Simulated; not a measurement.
Mulliken charges of `FCO[SiH3]` from B3LYP/def2-TZVPP (PBE0-D4/def2-TZVP geometry).

```csv
atom,x (Å),y (Å),z (Å),charge (e)
F1,-1.406,0.916,1.023,-0.244
C2,-0.565,1.224,-0.025,0.182
O3,-0.257,0.098,-0.741,-0.365
Si4,0.580,-1.195,-0.123,0.429
H5,-1.093,1.922,-0.678,0.108
H6,0.328,1.685,0.416,0.089
H7,1.681,-0.691,0.742,-0.075
H8,1.120,-1.918,-1.296,-0.061
H9,-0.301,-2.088,0.667,-0.061
```

Question: By hand: the dipole of these point charges (1 e Å = 4.8032 D).

Answer: Σ q r = (0.318, 0.105, -0.090) e Å, of length 0.347 e Å = 1.67 D.

Question: How does the dipole of the full density compare? (Estimate.)

Answer: the program gave: (0.241, 0.103, -0.084) e Å, 1.32 D; the point charges give 1.27 times that, at 5° from its direction.

Point charges leave out the atoms' own dipoles, such as those of lone pairs, and Mulliken's split depends on the basis, so the two needn't agree.

B3LYP here is the variant with VWN-RPA as its local correlation; programs differ in this.

Wall-clock times of runs on this molecule (9 atoms): PBE0-D4/def2-TZVPP single point, 3.3 s; PBE0-D4/def2-TZVP relaxation, 45 s; PBE0-D4/def2-TZVP vibrational analysis, 2 min. They ran on 2 threads of Arm Neoverse V1. The hosts were shared, so the times are rough. The program was a development build.
